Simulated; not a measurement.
Task: Isoelectronic series with 1 electrons, all held in the configuration 1s1, which need not be the ground one along the series. Method: scalar-relativistic Kohn-Sham, PBE, spin-polarised, spherical densities, finite nucleus; open shells are filled with parallel spins first (spin-orbit coupling, left out, can overturn this in heavy ions); Fermi nuclear charge, rms radius of each element as measured or else 0.836 A^(1/3) + 0.57 fm; computed with a radial shooting solver on a logarithmic mesh with Libxc functionals. Total energies (hartree) and orbital eigenvalues (eV):

ion,E (hartree),1s up
H,-0.50000,-7.5945
F8+,-40.49197,-1046.017
Cl16+,-144.95746,-3838.398
Mn24+,-314.99246,-8414.185
As32+,-552.43151,-14822.86
Nb40+,-859.95108,-23136.76
In48+,-1241.22517,-33455.26
La56+,-1701.1664,-45911.34
Tb64+,-2246.2762,-60681.00
Ta72+,-2885.1395,-77996.66
Tl80+,-3629.3479,-98172.13
Ac88+,-4494.4891,-121629.3
Db104+,-6684.3628,-181007.7

Estimate the row of Bk96+.

Result: E (hartree) -5502.4552; 1s up -148960.6.

Run times: 14 timed runs behind this took 0.03 to 0.06 s of wall time each (median 0.04 s), on one thread (processor not recorded).
